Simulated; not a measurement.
Reactions of CH$_{6}$AlBOS (`C[O][AlH][BH]S`).

Program: an electronic-structure code. Geometries: PBE0-D4/def2-TZVP. ΔE: electronic, gas phase. CCSD(T)/CBS adds triple-zeta CCSD(T) − MP2 to the extrapolated MP2 energy (def2 sets, frozen cores). This one scheme is used for every species. For Br outer-core shells are correlated without core-valence functions, which leaves a few kJ/mol of doubt a bond. Scalar relativity is left out up to krypton. Each species was taken in one conformer, which may not be the lowest. Close contacts that the SMILES don't draw, and that count in the energies: Cl···Al 2.55 Å in `C[O][AlH][CH2]Cl`.

(1) Order these by ΔE at CCSD(T)/CBS, lowest first. (Best estimate.)
A. `C[O][AlH][BH]S` + NH₃ → `C[O][AlH][NH2]` + `BS`
B. `C[O][AlH][BH]S` + CH₃SH → `CSBS` + `C[O][AlH2]`
C. `C[O][AlH][BH]S` + `BCCCl` → `BCBS` + `C[O][AlH][CH2]Cl`
D. `C[O][AlH][BH]S` + CH₃NH₂ → `CNBS` + `C[O][AlH2]`
E. `C[O][AlH][BH]S` + `FCCl` → `C[O][AlH][CH2]Cl` + `FBS`
F. `C[O][AlH][BH]S` + `CCBr` → `CC(Br)BS` + `C[O][AlH2]`
G. `C[O][AlH][BH]S` + `COCF` → `COBS` + `C[O][AlH][CH2]F`

Largest T1 diagnostic: 0.015, for `C[O][AlH][BH]S`.

Answers

(1) E (-233.2 kJ/mol), G (-153.4 kJ/mol), D (-140.4 kJ/mol), A (-113.1 kJ/mol), B (-99.1 kJ/mol), C (-77.2 kJ/mol), F (-25.1 kJ/mol).

Wall-clock times of runs on species here (4 to 11 atoms): PBE0-D4/def2-TZVP relaxation (18 runs), 2.4 s to 5.3 min each; PBE0-D4/def2-TZVP vibrational analysis (14 runs), 7.5 s to 5.5 min each. They ran on 2 to 4 threads of various AMD EPYC, Arm Neoverse and Intel Xeon processors (where recorded). Some hosts were shared with other jobs. The program was a development build.
